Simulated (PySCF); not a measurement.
From one molecule to another.

First species: Ag(CO)(SeMe), C2H3AgOSe (singlet state).
SMILES: `C[Se][Ag]<-[C-]#[O+]`

Second species: In(NCMe)2H3, C₄H₉InN₂.
Cartesian coordinates in Å at the PBE0-D3(BJ)/def2-SVP level; atoms count from 1:
```
atom  x, y, z in Å
In1    0.0176    0.0048    0.0063
N2     0.0032   -0.0013    2.6378
C3    -0.0011   -0.0076    3.7916
C4    -0.0076   -0.0145    5.2418
H5    -1.0413   -0.0652    5.6131
H6     0.4639    0.9016    5.6248
H7     0.5483   -0.8855    5.6168
N8     0.0262    0.0034   -2.6283
C9     0.0068    0.0011   -3.7819
C10   -0.0203   -0.0005   -5.2320
H11   -1.0573    0.0769   -5.5885
H12    0.4201   -0.9314   -5.6164
H13    0.5541    0.8525   -5.6204
H14    1.7592    0.0353    0.0171
H15   -0.8801    1.4982    0.0011
H16   -0.8321   -1.5163   -0.0008
```

Levels: CAM-B3LYP/def2-SVPD for dipole moment, HOMO energy, LUMO energy, HOMO–LUMO gap and static isotropic polarisability; TDDFT CAM-B3LYP/def2-SVPD for lowest singlet excitation; TDA CAM-B3LYP/def2-SVPD for lowest triplet excitation (Tamm–Dancoff); ΔSCF CAM-B3LYP/def2-SVPD for vertical ionisation energy; PBE0-D3(BJ)/def2-SVP for rotational constant A and rotational constant C. Geometries: PBE0-D3(BJ)/def2-SVP. All species are isolated and taken at one optimised geometry (atoms past krypton carry core potentials, spin–orbit coupling is left out). Electronic properties by PySCF.

```csv
property,column X,column Y
dipole moment,4.84 D,0.09 D
HOMO energy,-6.77 eV,-7.81 eV
LUMO energy,-1.50 eV,0.72 eV
HOMO–LUMO gap,5.27 eV,8.53 eV
lowest singlet excitation,2.80 eV,6.48 eV
lowest triplet excitation (Tamm–Dancoff),2.75 eV,6.12 eV
static isotropic polarisability,92.7 au,107.6 au
vertical ionisation energy,7.52 eV,8.67 eV
rotational constant A,10.155 GHz,32.263 GHz
rotational constant C,0.683 GHz,0.362 GHz
```

(1) Which column belongs to which species?

(2) How does each property change from the first species to the second?

Results:

(1) Column X is the first species and column Y the second. The first has 8 atoms and 104 electrons, the second 16 and 96.

(2) dipole moment -4.75 D; HOMO energy -1.04 eV; LUMO energy +2.22 eV; HOMO–LUMO gap +3.26 eV; lowest singlet excitation +3.68 eV; lowest triplet excitation (Tamm–Dancoff) +3.37 eV; static isotropic polarisability +14.9 au; vertical ionisation energy +1.15 eV; rotational constant A +22.108 GHz; rotational constant C -0.321 GHz.

On the first: The vertical singlet–triplet gap S1 − T1 is 0.05 eV (TDDFT singlet less Tamm–Dancoff triplet; S1: HOMO→LUMO, weight 0.97; T1: HOMO→LUMO, weight 0.95). S1 lies 2.47 eV below the HOMO–LUMO gap; its leading configuration is HOMO→LUMO, weight 0.97. Atoms past krypton carry effective core potentials; spin–orbit coupling is left out.

On the second: No computed singlet falls in the visible range (750 to 380 nm, 1.65 to 3.26 eV); S1 lies 3.22 eV above its blue end. The polarisability is 15.95 Å³ as a volume (1 au = 0.148185 Å³). Atoms past krypton carry effective core potentials; spin–orbit coupling is left out.

Wall time of the runs with 8 to 16 atoms in the input: PBE0-D3(BJ)/def2-SVP geometry optimisation (2 runs), 2.6 to 3 min each; TDDFT CAM-B3LYP/def2-SVPD (2 runs), 90 s to 5.4 min each. They ran on one thread of AMD EPYC (where recorded). Each time covers all that its run computed. Some hosts were shared with other jobs, which can slow a run.
